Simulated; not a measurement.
The numbers below are computed, except where a source is named.
Task: Neutral fermium: order these configurations by energy. Level of theory: Dirac Kohn-Sham, BLYP, spin-unpolarised, spherical densities, finite nucleus; Fermi nuclear charge, rms radius of each element as measured or else 0.836 A^(1/3) + 0.57 fm (a radial shooting solver on a logarithmic mesh with Libxc functionals). Sub-shells are occupied by j as written (lower j first in brackets). [Rn] 5f(5/2: 6, 7/2: 5) 6d(3/2: 1, 5/2: 0) 7s2; [Rn] 5f(5/2: 6, 7/2: 5) 7s2 7p(1/2: 1, 3/2: 0); [Rn] 5f(5/2: 6, 7/2: 6) 6d(3/2: 1, 5/2: 0) 7s1; [Rn] 5f(5/2: 6, 7/2: 6) 7s1 7p(1/2: 1, 3/2: 0); [Rn] 5f(5/2: 6, 7/2: 6) 7s2.

Result: From the lowest, in eV above it: [Rn] 5f(5/2: 6, 7/2: 6) 7s2 0.000; [Rn] 5f(5/2: 6, 7/2: 6) 7s1 7p(1/2: 1, 3/2: 0) 2.880; [Rn] 5f(5/2: 6, 7/2: 6) 6d(3/2: 1, 5/2: 0) 7s1 3.310; [Rn] 5f(5/2: 6, 7/2: 5) 6d(3/2: 1, 5/2: 0) 7s2 4.604; [Rn] 5f(5/2: 6, 7/2: 5) 7s2 7p(1/2: 1, 3/2: 0) 5.197.

Time and hardware: 5 timed runs behind this needed 0.29 to 5.7 s of wall time each (median 0.31 s), on one thread (processor not recorded).
